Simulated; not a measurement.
`O[SiH](F)[SiH3]` + `C[SiH2][Al]([CH3])[Cl]` → `[CH3][Al]([SiH3])[Cl]` + `C[SiH2][SiH](O)F`  (redistribution)

Program: an electronic-structure code. Geometries: PBE0-D4/def2-TZVP. ΔE: electronic, gas phase. CCSD(T)/CBS adds triple-zeta CCSD(T) − MP2 to the extrapolated MP2 energy (def2 sets, frozen cores). Each species was taken in one conformer, which may not be the lowest.

| species | MP2/def2-QZVPP energy (Eh) |
| --- | --- |
| `O[SiH](F)[SiH3]` | -756.12501 |
| `C[SiH2][Al]([CH3])[Cl]` | -1071.73196 |
| `[CH3][Al]([SiH3])[Cl]` | -1032.48291 |
| `C[SiH2][SiH](O)F` | -795.37597 |

Q: Work out ΔE.

A: ΔE = (-1032.48291) + (-795.37597) − (-756.12501) − (-1071.73196) = -0.00191 Eh = -0.05 eV. CCSD(T)/CBS gives -0.05 eV.

Largest T1 diagnostic among the species: 0.013.

Wall-clock times of runs on species here: PBE0-D4/def2-TZVP vibrational analysis (3 runs), 76 s to 5 min each. They ran on 2 to 4 threads of Arm Neoverse N1 (where recorded). Some shared hosts; development build.
